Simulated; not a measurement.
C₂H₅FSSi (`C=C(F)[SiH2]S`). Total charge 0; spin multiplicity 1. The structure was optimised at the PBE0-D4/def2-TZVP level. It is one conformer, not always the lowest.

```xyz
10

C    -1.445   -0.590   -1.059
C    -0.200   -0.484   -0.624
F     0.709   -1.423   -0.982
Si    0.494    0.869    0.471
S     1.186    0.112    2.341
H    -1.759   -1.408   -1.698
H    -2.177    0.154   -0.773
H     1.598    1.543   -0.255
H    -0.604    1.811    0.786
H     2.197   -0.583    1.792
```

Q: What is the dipole moment at B3LYP/def2-TZVPP? (Best estimate.)

A: The calculation gave: 1.07 D, with components (-0.69, 0.56, -0.60) D in this frame, pointing from negative to positive charge.

Q: And with PBE, r2SCAN, ωB97M-V? (Estimate.)

A: Computed: PBE 0.93 D, r2SCAN 1.01 D, ωB97M-V 1.08 D.

Q: Give the Mulliken charges with B3LYP, r2SCAN, ωB97M-V in def2-TZVPP. (An estimate is asked.)

A: The calculation gave: 
```csv
atom,B3LYP,r2SCAN,ωB97M-V
C1,-0.23,-0.18,-0.20
C2,0.14,0.11,0.09
F3,-0.22,-0.21,-0.21
Si4,0.33,0.37,0.25
S5,-0.26,-0.26,-0.24
H6,0.12,0.10,0.11
H7,0.11,0.09,0.10
H8,-0.05,-0.06,-0.01
H9,-0.06,-0.06,-0.01
H10,0.11,0.11,0.12
```

B3LYP here is the variant with VWN-RPA as its local correlation; programs differ in this.

Wall times of runs on this molecule (10 atoms): PBE0-D4/def2-TZVPP single point, 1.1 s; B97M-V/def2-TZVPP single point, 2.6 s; wB97M-V/def2-TZVPP single point, 3.6 s; PBE0-D4/def2-TZVP relaxation, 11 s; PBE0-D4/def2-TZVP vibrational analysis, 54 s. They ran on 4 threads of AMD EPYC 9R45. The hosts were shared, so the times are rough. The program was a development build.
